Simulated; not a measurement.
All-electron atom: the lawrencium ion Lr86+ in [Ne] 3s2 3p5.

All-electron calculation, Dirac Kohn-Sham, PBEsol, spin-unpolarised, spherical densities, finite nucleus; open shells fill j = l - 1/2 first; Fermi nuclear charge, rms radius 5.95 fm (estimated from 0.836 A^(1/3) + 0.57 fm). Program: a radial shooting solver on a logarithmic mesh with Libxc functionals.

Energy parts (eV):
| part | energy |
|---|---|
| total | -751191.04 |
| kinetic | 1060071.28 |
| electron-nucleus | -1863886.47 |
| Hartree | 60098.69 |
| exchange-correlation | -7474.53 |

Orbitals (lengths in bohr, moments of r in powers of bohr):
[
 {"orbital": "1s1/2", "occ.": "2", "eigenvalue (eV)": "-161631.7", "<1/r>": "152.5"},
 {"orbital": "2s1/2", "occ.": "2", "eigenvalue (eV)": "-38096.59", "<1/r>": "40.03"},
 {"orbital": "2p1/2", "occ.": "2", "eigenvalue (eV)": "-37290.24", "<1/r>": "40.11"},
 {"orbital": "2p3/2", "occ.": "4", "eigenvalue (eV)": "-30353.68", "<1/r>": "26.25"},
 {"orbital": "3s1/2", "occ.": "2", "eigenvalue (eV)": "-15015.26", "<1/r>": "15.25"},
 {"orbital": "3p1/2", "occ.": "2", "eigenvalue (eV)": "-14707.88", "<1/r>": "15.20"},
 {"orbital": "3p3/2", "occ.": "3", "eigenvalue (eV)": "-12828.89", "<1/r>": "11.38"},
 {"orbital": "3d3/2", "occ.": "0", "eigenvalue (eV)": "-12446.84", "<1/r>": "11.22"},
 {"orbital": "3d5/2", "occ.": "0", "eigenvalue (eV)": "-12068.74", "<1/r>": "10.55"},
 {"orbital": "4s1/2", "occ.": "0", "eigenvalue (eV)": "-7860.954", "<1/r>": "7.705"},
 {"orbital": "4p1/2", "occ.": "0", "eigenvalue (eV)": "-7728.547", "<1/r>": "7.673"},
 {"orbital": "4p3/2", "occ.": "0", "eigenvalue (eV)": "-6991.108", "<1/r>": "6.185"}
]

The highest occupied level is 3p3/2 at -12828.9 eV. For comparison, the ionisation energy in NIST's Atomic Spectra Database is 12890 eV (theoretical). In exact Kohn-Sham theory the highest level is minus the ionisation energy, but local and semilocal functionals leave it too shallow, through self-interaction and a potential that decays too fast; potentials with the right tail come closer.

Beside tabulated values, note that spin-unpolarised runs miss the spin-polarisation part of the exchange energy of open shells.

Time and hardware: the run behind this took 0.07 s on one thread (processor not recorded).
